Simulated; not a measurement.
Q: The neptunium ion Np+ is in [Rn] 5f(5/2: 5, 7/2: 0) 7s1. All-electron calculation, Dirac Kohn-Sham, PBE, spin-unpolarised, spherical densities, finite nucleus; Fermi nuclear charge, rms radius of each element as measured or else 0.836 A^(1/3) + 0.57 fm. Program: a radial shooting solver on a logarithmic mesh with Libxc functionals. Sub-shells are occupied by j as written (lower j first in brackets). One electron is removed from 5f5/2, 6p1/2, 7s1/2, 6p3/2 in turn, with full relaxation. Which removal costs least, and what does each cost?

A: 7s1/2 11.508 eV; 5f5/2 13.145 eV; 6p3/2 30.447 eV; 6p1/2 39.983 eV. The 7s1/2 electron leaves first.

Run times: 5 timed runs behind this took 0.18 s of wall time each, on one thread (processor not recorded).
